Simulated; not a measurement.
Sg0.3+, 105.7 electrons, occupied as [Rn] 5f14 6d4 7s(up 1, down 0.7) (fractional occupations, a model configuration).

Calculated with a radial shooting solver on a logarithmic mesh with Libxc functionals: scalar-relativistic Kohn-Sham, PBE, spin-polarised, spherical densities, finite nucleus; open shells are filled with parallel spins first (spin-orbit coupling, left out, can overturn this in heavy ions); Fermi nuclear charge, rms radius 5.97 fm (estimated from 0.836 A^(1/3) + 0.57 fm).

Energy parts (hartree):
| part | energy |
|---|---|
| total | -40454.3998 |
| kinetic | 51249.2208 |
| electron-nucleus | -105757.1176 |
| Hartree | 14667.7138 |
| exchange-correlation | -614.2168 |

Orbitals (lengths in bohr, moments of r in powers of bohr):
[
 {"orbital": "1s down", "occ.": "1", "eigenvalue (hartree)": "-6089.451", "<1/r>": "163.2", "<r^2>": "0.0001702"},
 {"orbital": "1s up", "occ.": "1", "eigenvalue (hartree)": "-6089.451", "<1/r>": "163.2", "<r^2>": "0.0001702"},
 {"orbital": "2s up", "occ.": "1", "eigenvalue (hartree)": "-1207.087", "<1/r>": "38.56", "<r^2>": "0.002493"},
 {"orbital": "2s down", "occ.": "1", "eigenvalue (hartree)": "-1207.084", "<1/r>": "38.56", "<r^2>": "0.002493"},
 {"orbital": "2p up", "occ.": "3", "eigenvalue (hartree)": "-940.9362", "<1/r>": "29.09", "<r^2>": "0.002455"},
 {"orbital": "2p down", "occ.": "3", "eigenvalue (hartree)": "-940.9337", "<1/r>": "29.09", "<r^2>": "0.002455"},
 {"orbital": "3s up", "occ.": "1", "eigenvalue (hartree)": "-318.2503", "<1/r>": "13.93", "<r^2>": "0.01609"},
 {"orbital": "3s down", "occ.": "1", "eigenvalue (hartree)": "-318.2496", "<1/r>": "13.93", "<r^2>": "0.01609"},
 {"orbital": "3p up", "occ.": "3", "eigenvalue (hartree)": "-246.5797", "<1/r>": "11.35", "<r^2>": "0.01853"},
 {"orbital": "3p down", "occ.": "3", "eigenvalue (hartree)": "-246.5789", "<1/r>": "11.35", "<r^2>": "0.01853"},
 {"orbital": "3d up", "occ.": "5", "eigenvalue (hartree)": "-197.7699", "<1/r>": "10.31", "<r^2>": "0.01569"},
 {"orbital": "3d down", "occ.": "5", "eigenvalue (hartree)": "-197.7682", "<1/r>": "10.31", "<r^2>": "0.01569"},
 {"orbital": "4s up", "occ.": "1", "eigenvalue (hartree)": "-87.83477", "<1/r>": "6.108", "<r^2>": "0.07227"},
 {"orbital": "4s down", "occ.": "1", "eigenvalue (hartree)": "-87.83260", "<1/r>": "6.108", "<r^2>": "0.07227"},
 {"orbital": "4p up", "occ.": "3", "eigenvalue (hartree)": "-64.57856", "<1/r>": "5.115", "<r^2>": "0.08872"},
 {"orbital": "4p down", "occ.": "3", "eigenvalue (hartree)": "-64.57658", "<1/r>": "5.115", "<r^2>": "0.08872"},
 {"orbital": "4d up", "occ.": "5", "eigenvalue (hartree)": "-45.97678", "<1/r>": "4.596", "<r^2>": "0.09568"},
 {"orbital": "4d down", "occ.": "5", "eigenvalue (hartree)": "-45.97440", "<1/r>": "4.597", "<r^2>": "0.09568"},
 {"orbital": "4f up", "occ.": "7", "eigenvalue (hartree)": "-27.91610", "<1/r>": "4.250", "<r^2>": "0.08818"},
 {"orbital": "4f down", "occ.": "7", "eigenvalue (hartree)": "-27.91389", "<1/r>": "4.250", "<r^2>": "0.08818"},
 {"orbital": "5s up", "occ.": "1", "eigenvalue (hartree)": "-21.33802", "<1/r>": "2.864", "<r^2>": "0.2861"},
 {"orbital": "5s down", "occ.": "1", "eigenvalue (hartree)": "-21.33268", "<1/r>": "2.864", "<r^2>": "0.2862"},
 {"orbital": "5p up", "occ.": "3", "eigenvalue (hartree)": "-13.74054", "<1/r>": "2.389", "<r^2>": "0.3767"},
 {"orbital": "5p down", "occ.": "3", "eigenvalue (hartree)": "-13.73611", "<1/r>": "2.389", "<r^2>": "0.3767"},
 {"orbital": "5d up", "occ.": "5", "eigenvalue (hartree)": "-7.17092", "<1/r>": "2.023", "<r^2>": "0.4966"},
 {"orbital": "5d down", "occ.": "5", "eigenvalue (hartree)": "-7.16665", "<1/r>": "2.023", "<r^2>": "0.4961"},
 {"orbital": "6s up", "occ.": "1", "eigenvalue (hartree)": "-3.40699", "<1/r>": "1.240", "<r^2>": "1.311"},
 {"orbital": "6s down", "occ.": "1", "eigenvalue (hartree)": "-3.37853", "<1/r>": "1.248", "<r^2>": "1.296"},
 {"orbital": "6p up", "occ.": "3", "eigenvalue (hartree)": "-1.57674", "<1/r>": "0.9432", "<r^2>": "2.136"},
 {"orbital": "6p down", "occ.": "3", "eigenvalue (hartree)": "-1.51783", "<1/r>": "0.9548", "<r^2>": "2.093"},
 {"orbital": "5f up", "occ.": "7", "eigenvalue (hartree)": "-1.16534", "<1/r>": "1.517", "<r^2>": "0.8920"},
 {"orbital": "5f down", "occ.": "7", "eigenvalue (hartree)": "-1.15092", "<1/r>": "1.525", "<r^2>": "0.8746"},
 {"orbital": "7s up", "occ.": "1", "eigenvalue (hartree)": "-0.34855", "<1/r>": "0.4347", "<r^2>": "9.457"},
 {"orbital": "7s down", "occ.": "0.7", "eigenvalue (hartree)": "-0.27224", "<1/r>": "0.4151", "<r^2>": "10.48"},
 {"orbital": "6d up", "occ.": "4", "eigenvalue (hartree)": "-0.23950", "<1/r>": "0.5655", "<r^2>": "6.160"},
 {"orbital": "6d down", "occ.": "0", "eigenvalue (hartree)": "-0.15556", "<1/r>": "0.5526", "<r^2>": "6.932"}
]

The highest occupied level is 6d up at -6.517 eV. The spin density at the nucleus is 197.8 e/bohr^3 (1s 0.6, 2s -4.6, 3s 1.9, 4s 2.7, 5s 1.4, 6s -98.1, 7s 293.9). The electron density at the nucleus is 2.341e+07 e/bohr^3 (large components only). Spin moment in Bohr magnetons: 4.3. Summed over all electrons, <r^2> = 80.08 bohr^2, which gives a Langevin (diamagnetic) susceptibility term of -63.4 x 10^-6 cm^3/mol.

The calculation behind this took 0.39 s of wall time on one thread (processor not recorded).
